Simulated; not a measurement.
C48H24ClMnN8⁻, that is MnCl naphthalocyanine with one electron more. The state is a quartet with charge -1. Geometry PBE-D4/def2-SVP, that of the neutral quintet.

```xyz
82

C    -6.167   -4.153   -5.185
C    -6.627   -2.842   -5.492
C    -6.007   -1.735   -4.934
C    -4.901   -1.880   -4.045
C    -4.256   -0.747   -3.471
C    -3.182   -0.958   -2.621
C    -2.720   -2.272   -2.313
C    -3.326   -3.397   -2.850
C    -4.430   -3.220   -3.731
C    -5.095   -4.334   -4.325
C    -1.592   -2.110   -1.404
N    -0.915   -3.132   -0.905
C     0.101   -2.991   -0.067
N     0.638   -1.812    0.423
C     1.688   -2.120    1.272
N     2.460   -1.279    1.943
C     2.316    0.036    1.896
N     1.388    0.761    1.168
C     1.588    2.110    1.410
N     0.910    3.131    0.910
C    -0.107    2.990    0.074
N    -0.635    1.812   -0.427
C    -1.693    2.119   -1.266
N    -2.463    1.279   -1.940
C    -2.320   -0.037   -1.891
N    -1.384   -0.761   -1.173
C    -1.865    3.566   -1.310
C    -2.766    4.373   -1.985
C    -2.671    5.784   -1.821
C    -3.561    6.674   -2.493
C    -3.460    8.047   -2.330
C    -2.458    8.597   -1.483
C    -1.575    7.765   -0.813
C    -1.646    6.347   -0.955
C    -0.740    5.486   -0.273
C    -0.860    4.118   -0.460
C     2.695    2.270    2.343
C     3.283    3.395    2.901
C     4.375    3.217    3.797
C     5.031    4.331    4.402
C     6.096    4.149    5.271
C     6.556    2.839    5.578
C     5.945    1.732    5.010
C     4.847    1.877    4.110
C     4.215    0.745    3.521
C     3.158    0.956    2.651
C     1.839   -3.568    1.342
C     2.722   -4.376    2.039
C     2.614   -5.788    1.891
C     3.496   -6.679    2.574
C     3.386   -8.052    2.422
C     2.383   -8.602    1.576
C     1.507   -7.770    0.897
C     1.588   -6.351    1.026
C     0.695   -5.489    0.329
C     0.833   -4.120    0.494
H    -6.666   -5.025   -5.634
H    -7.478   -2.710   -6.177
H    -6.361   -0.720   -5.171
H    -4.601    0.272   -3.701
H    -2.959   -4.405   -2.604
H    -4.737   -5.347   -4.086
H    -3.536    3.935   -2.638
H    -4.335    6.246   -3.148
H    -4.155    8.717   -2.858
H    -2.387    9.689   -1.363
H    -0.798    8.189   -0.158
H     0.040    5.898    0.385
H     2.916    4.402    2.654
H     4.673    5.344    4.163
H     6.589    5.021    5.727
H     7.403    2.707    6.269
H     6.301    0.717    5.245
H     4.562   -0.274    3.750
H     3.494   -3.938    2.689
H     4.272   -6.250    3.227
H     4.076   -8.722    2.955
H     2.306   -9.694    1.462
H     0.731   -8.194    0.241
H    -0.085   -5.901   -0.329
Mn    0.183    0.011   -0.224
Cl    1.622    0.105   -1.987
```

Single mean-field runs in def2-TZVP are fitted with def2-universal-jkfit. At PBE-D4/def2-TZVP, r2SCAN-D4/def2-TZVP, PBE0-D4/def2-TZVP the charge -1 quartet is spin-contaminated (final ⟨S²⟩ up to 4.71, 3.75 for a pure state). At PBE-D4/def2-TZVP the gap within one spin of the charge -1 quartet nearly closes, so an electron or hole may be smeared out by delocalisation error.

Problem. Estimate the α-spin orbital energies around the gap (eV) with PBE-D4/def2-TZVP, r2SCAN-D4/def2-TZVP, PBE0-D4/def2-TZVP.

Solution. 
| orbital | PBE-D4/def2-TZVP | r2SCAN-D4/def2-TZVP | PBE0-D4/def2-TZVP |
| --- | --- | --- | --- |
| HOMO−5 | -3.43 | -3.59 | -4.36 |
| HOMO−4 | -3.40 | -3.55 | -4.30 |
| HOMO−3 | -2.85 | -3.31 | -4.30 |
| HOMO−2 | -2.69 | -3.22 | -4.27 |
| HOMO−1 | -2.15 | -2.34 | -3.62 |
| HOMO | -1.85 | -2.14 | -2.45 |
| LUMO | -0.97 | -0.99 | -0.56 |
| LUMO+1 | -0.83 | -0.73 | -0.22 |
| LUMO+2 | -0.57 | -0.71 | 0.13 |
| LUMO+3 | -0.25 | -0.19 | 0.50 |
| LUMO+4 | -0.19 | -0.16 | 0.56 |
| LUMO+5 | -0.19 | -0.09 | 0.57 |
| β HOMO | -1.29 | -1.32 | -1.71 |
| β LUMO | -1.26 | -1.15 | -0.61 |

Wall time of the runs with 82 atoms in the input: PBE-D4/def2-TZVP single point, 29 s; r2SCAN-D4/def2-TZVP single point, 30 s; PBE0-D4/def2-TZVP single point, 75 s. They ran on one NVIDIA H100 GPU, with 11 threads of AMD EPYC 7R13. Launch command: `dft run in.yaml --threads 11 --pin off --events-out ev --progress --plain --max-ram 110592MiB --backend cuda --devices 0, --max-vram 75GiB`. Each time covers all that its run computed. The hosts were shared, and the program was a development build.
